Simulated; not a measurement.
System: C$_{3}$H$_{7}$F, charge 0, multiplicity 1. SMILES: CCCF
Structure (B3LYP-D3(BJ)/def2-TZVP minimum search):
```
C
H 1 1.0935
H 1 1.0951 2 106.65
C 1 1.5122 2 108.61 3 -115.47
H 4 1.0922 1 111.64 2 58.60
H 4 1.0936 5 109.20 1 -123.78
F 4 1.4010 5 107.07 6 -115.46
C 1 1.5260 2 110.34 3 119.82
H 8 1.0902 1 110.82 2 62.56
H 8 1.0909 9 108.05 1 121.89
H 8 1.0927 9 107.88 10 116.36
```

Property: vertical triplet-singlet gap (E(triplet) - E(singlet); each state is the SCF solution reached for its spin; for the triplet T1 is 0.048), in eV. Correlated levels leave the core frozen unless marked. UHF or UKS for open shells. No spin-orbit coupling. Non-relativistic. 

```
level                program  vertical triplet-singlet gap (eV)
-------------------  -------  ---------------------------------
HF/aug-cc-pVDZ       unnamed                               8.88
SVWN5/def2-TZVPD     unnamed                               7.77
PBE/def2-TZVPD       unnamed                               7.83
wB97M-V/def2-TZVPD   unnamed                               8.98
B2PLYP/def2-TZVPD    unnamed                               8.76
SCS-MP2/aug-cc-pVDZ  unnamed                               9.20
```
